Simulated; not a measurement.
Fm+, configuration [Rn] 5f12 7s1. All-electron calculation, non-relativistic Kohn-Sham, PBE, spin-unpolarised, spherical densities, point nucleus; relativity is left out, which matters for an element this heavy. Program: a radial shooting solver on a logarithmic mesh with Libxc functionals.

Unscreened Slater integrals over Kohn-Sham orbitals (cm^-1).

F0(7s,7s): 47386
F0(7s,5f): 61066
G3(7s,5f): 2119.3
F0(7s,6p): 58732
G1(7s,6p): 3976.8
F0(7s,6s): 59421
G0(7s,6s): 2265.1
F0(5f,5f): 195630
F2(5f,5f): 97104
F4(5f,5f): 63506
F6(5f,5f): 46688
F0(5f,6p): 135300
F2(5f,6p): 52757
G2(5f,6p): 28419
G4(5f,6p): 21649
F0(5f,6s): 148590
G3(5f,6s): 31916
F0(6p,6p): 114690
F2(6p,6p): 62625
F0(6p,6s): 121430
G1(6p,6s): 83359
F0(6s,6s): 129830

Derived for the open shells (J is the average intra-shell exchange parameter used in DFT+U). 5f: F4/F2 = 0.654, F6/F2 = 0.481, J = (286 F2 + 195 F4 + 250 F6)/6435 = 8054 cm^-1.

The run behind this needed 0.16 s on one thread (processor not recorded).
